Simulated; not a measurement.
H6BP3 (SMILES PB(P)P), singlet, geometry from GFN2-xTB.

Here is a job for the program.
Input:
```yaml
crystal:
  periodic: [false, false, false]
  atoms:
    - {symbol: B, position_ang: [-0.04315281, -0.01312361, -0.00850091]}
    - {symbol: P, position_ang: [1.24820691, -0.94051147, -1.02530328]}
    - {symbol: H, position_ang: [2.12685527, -1.28227728, -0.01239817]}
    - {symbol: H, position_ang: [1.98565892, 0.13617170, -1.48543529]}
    - {symbol: P, position_ang: [-0.47106371, -0.63310885, 1.71621743]}
    - {symbol: H, position_ang: [-0.43311278, -1.99393306, 1.47347422]}
    - {symbol: H, position_ang: [-1.85087757, -0.53957274, 1.69079568]}
    - {symbol: P, position_ang: [-0.69685382, 1.63516335, -0.63934784]}
    - {symbol: H, position_ang: [-2.05214025, 1.48229857, -0.40888612]}
    - {symbol: H, position_ang: [-0.76496037, 1.33978540, -1.98854036]}
basis:
  gaussian:
    orbitals: def2-SV_P_.json
hamiltonian:
  xc: b3lyp
```
The basis file holds def2-SV(P) in the JSON format of the Basis Set Exchange.

What total energy does B3LYP/def2-SV(P) run with an electronic-structure code give?

-1052.2049 Eh

Estimate the number of basis functions that B3LYP/def2-SV(P) returns for this input.

80
